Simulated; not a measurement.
# Redistribution: B(CH3)2F + BH(CH3)(SiH3) → B(CH3)2(SiH3) + BH(CH3)F

Species: B(CH3)2F, singlet; BH(CH3)(SiH3), singlet; B(CH3)2(SiH3), singlet; BH(CH3)F, singlet. The partners trade F for SiH3; both sit on B, so the bond types are kept.

Shapes, held fixed at every level: PBE0-D4/def2-TZVP. Programs: an electronic-structure code. The zero-point and thermal change to 298 K, harmonic and unscaled (PBE0-D4/def2-TZVP), is +0.5 kJ/mol.

| level | kind | ΔH(298 K) (kJ/mol) | less CCSD(T)/CBS estimate | core time (sum over the molecules) |
| --- | --- | --- | --- | --- |
| r2SCAN-D4/def2-TZVPP | meta-GGA | +3.9 | +1.0 | 48 s |
| B3LYP-D4/def2-TZVPP | global hybrid | +2.5 | -0.4 | 42 s |
| BHLYP-D4/def2-TZVPP | global hybrid | +4.0 | +1.1 | 27 s |
| PBE0-D4/def2-TZVPP | global hybrid | +2.8 | -0.1 | 27 s |
| wB97M-V/def2-TZVPP | range-separated hybrid | +4.0 | +1.1 | 1.8 min |
| wB97X-V/def2-TZVPP | range-separated hybrid | +4.4 | +1.5 | 75 s |
| MP2/def2-SVP | perturbation theory | +1.2 | -1.7 | – |
| CCSD(T)/CBS estimate | coupled cluster or CI | +2.9 | 0.0 | 17 min |

The highest level, CCSD(T)/CBS estimate, gives ΔH(298 K) = +2.9 kJ/mol; the levels span +1.2 to +4.4. That is about zero within the method's error. The column of differences is taken from that level and isn't an error. No measured value is set beside it here. The CBS estimate extrapolates MP2 from def2-TZVPP and def2-QZVPP and adds CCSD(T) − MP2 in the triple-zeta set, cores frozen. Core time is wall time times threads, on shared x86 and Arm servers, and rough.

Run times: 32 of the runs behind this (inputs of 7 to 13 atoms) took 1.3 s to 1.8 min of wall time each (median 3.2 s), on 2 to 4 threads of AMD EPYC 7R13 or Arm Neoverse V2 (where recorded). Among them: BHLYP-D4/def2-TZVPP single point (4 runs), 1.3 to 2.9 s each; PBE0-D4/def2-TZVP vibrational analysis (4 runs), 48 s to 1.8 min each. Each time covers all that its run computed. Some hosts were shared, so the times are rough. The program was a development build.
